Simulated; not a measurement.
Results of a calculation; reference values are marked as such.
Zr V, configuration [Kr] (the NIST ground configuration). Level of theory: scalar-relativistic Kohn-Sham, SCAN, spin-polarised, spherical densities, finite nucleus; meta-GGA in the generalised Kohn-Sham scheme; Fermi nuclear charge, rms radius 4.2694 fm (a radial shooting solver on a logarithmic mesh with Libxc functionals).

Normalised radial functions P(r) = r R(r), r in bohr:

r,3d,4p
0.001637,0.0000,0.0010
0.002442,0.0000,0.0020
0.003642,0.0001,0.0041
0.005434,0.0002,0.0085
0.008106,0.0007,0.0174
0.01209,0.0022,0.0346
0.01804,0.0066,0.0667
0.02691,0.0192,0.1214
0.04015,0.0534,0.2019
0.0599,0.1384,0.2902
0.08936,0.3242,0.3218
0.1333,0.6582,0.1890
0.1989,1.1086,-0.1533
0.2967,1.4588,-0.4834
0.4426,1.4040,-0.3631
0.6603,0.9111,0.3074
0.985,0.3600,0.9260
1.469,0.0742,0.8721
2.192,0.0060,0.3747
3.27,0.0001,0.0632
4.879,0.0000,0.0030

3d: eigenvalue -219.87 eV, 0 radial nodes, <r> = 0.452 bohr, 90 % of the charge inside 0.726 bohr. 4p: eigenvalue -73.593 eV, 2 radial nodes at r = 0.170, 0.564 bohr, <r> = 1.31 bohr, 90 % of the charge inside 1.93 bohr.

Empty levels of this run are not shown, since the potential may be unsettled where no density lies.

Run time: the calculation behind this took 0.25 s on one thread (processor not recorded).
